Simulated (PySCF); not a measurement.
NICS in isomers of C7H10NOP.

Probes without a nucleus sit at each ring's centroid and 1 Å off its mean plane on both sides; NICS is minus the shielding there, NICSzz its component along the normal. Level: GIAO PBE0/pcSseg-1 (PySCF, non-relativistic, gas phase) on the GFN2-xTB geometries, one conformer each. Atom numbers follow the mapped SMILES.

Question: Order these rings by mean NICS(1)zz, lowest (most negative) first (ppm).
A. ring C6–C7–C8–C9–O10 in `[CH3:1][C@@H:2]1[CH2:3][P@:4]1(=[NH:5])[c:6]1[cH:7][cH:8][cH:9][o:10]1`
B. ring C3–P4–C5–O6–C7 in `[CH2:1]=[CH:2][c:3]1[p:4][cH:5][o:6][c:7]1[N:8]([CH3:9])[CH3:10]`
C. ring C3–O4–C5–C9–P10 in `[CH2:1]=[CH:2][c:3]1[o:4][c:5]([N:6]([CH3:7])[CH3:8])[cH:9][p:10]1`
D. ring C8–C9–C10 in `[CH:1]#[C:2][P@:3](=[NH:4])([C:5]([CH3:6])=[O:7])[CH:8]1[CH2:9][CH2:10]1`
E. ring C2–C3–C4–P5–C10 in `[CH3:1][C:2]1=[CH:3][CH2:4][P@:5](=[O:6])([CH2:7][C:8]#[N:9])[CH2:10]1`
F. ring C5–C6–C7–C8–N9–C10 in `[CH3:1][CH2:2][P@H:3](=[O:4])[c:5]1[cH:6][cH:7][cH:8][n:9][cH:10]1`

Answer: F (-28.6), A (-26.5), D (-25.0), B (-19.4), C (-17.7), E (-3.6).

| SMILES | ring | NICS(0) | NICS(1) | NICS(1)zz | HOMA | rms pucker (Å) | ring atoms with four or more neighbours |
| --- | --- | --- | --- | --- | --- | --- | --- |
| CC[P@H](=O)c1cccnc1 | 6-membered ring with N; formal bonds all aromatic | -7.2 | -11.3 | -28.6 | 0.99 | 0.00 | 0 |
| C[C@@H]1C[P@]1(=N)c1ccco1 | 5-membered ring with O; formal bonds all aromatic | -11.5 | -10.4 | -26.5 | 0.51 | 0.00 | 0 |
| C#C[P@](=N)(C(C)=O)C1CC1 | 3-membered carbocycle; formal bonds all single | -45.4 | -9.2 | -25.0 | – | 0.00 | 3 |
| C=Cc1pcoc1N(C)C | 5-membered ring with O and P; formal bonds all aromatic | -9.9 | -9.1 | -19.4 | 0.42 | 0.01 | 0 |
| C=Cc1oc(N(C)C)cp1 | 5-membered ring with O and P; formal bonds all aromatic | -8.8 | -8.4 | -17.7 | 0.41 | 0.00 | 0 |
| CC1=CC[P@](=O)(CC#N)C1 | 5-membered ring with P; formal bonds 1 double, 4 single | -3.0 | -3.3 | -3.6 | – | 0.13 | 3 |

NICS(0) gives another order. The isotropic NICS(1) gives the same order. Over the 4 rings with a HOMA value its correlation coefficient with NICS(1)zz is -0.80. HOMA uses Krygowski's 1993 parameters; it is left out where a ring has a four-coordinate atom, a triple bond, no multiple bond or a kind of bond without parameters. NICS(1) and NICS(1)zz are means over the two faces.

Run times: 6 timed runs behind this (PBE0/pcSseg-1 NMR shielding; inputs of 20 atoms) needed 50 s to 2.2 min of wall time each (median 54 s), on one thread of Arm Neoverse V2 (where recorded). Some hosts were shared with other jobs.
